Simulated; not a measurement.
Q: Numerical settings for the thorium ion Th+, [Rn] 6d1 7s2. Calculated with a radial shooting solver on a logarithmic mesh with Libxc functionals: Dirac Kohn-Sham, BLYP, spin-unpolarised, spherical densities, finite nucleus; open shells fill j = l - 1/2 first; Fermi nuclear charge, rms radius 5.7848 fm. The defaults (mesh step 0.008 in ln r, mesh end at 40 bohr or more with all orbitals vanishing there, Anderson mixing 0.5 over 9 steps, residual threshold near 1e-9 with the energy settled to 1e-9 hartree or 1e-11 of itself, here a cap of 60 iterations) give E = -26523.164 hartree and 6d3/2 at -9.616 eV in 14 iterations. Run on one thread of a shared host, so times are rough (Arm Neoverse N1): 0.25 s of CPU time, 0.25 s wall, 14 iterations on 2398 mesh points. One setting is changed at a time: mesh step in ln r 0.12; mesh step in ln r 0.03; mesh step in ln r 0.012; mesh end (bohr) 3; mesh end (bohr) 20; residual threshold 1e-13; residual threshold 0.1; mixing 0.2; linear mixing, mixing 0.05; linear mixing, mixing 0.5; mixing history 2; iteration cap 2. Which runs fail to converge, and which converge to a wrong energy?

A: Not converged within the cap: mesh step in ln r 0.12; linear mixing, mixing 0.05; iteration cap 2. Settled on a wrong energy, with an occupied level pushed above zero by the early mesh end: mesh end (bohr) 3 (+5.15 hartree). Apart from these: no run marked as converged misses the energy by more than 1 mhartree.
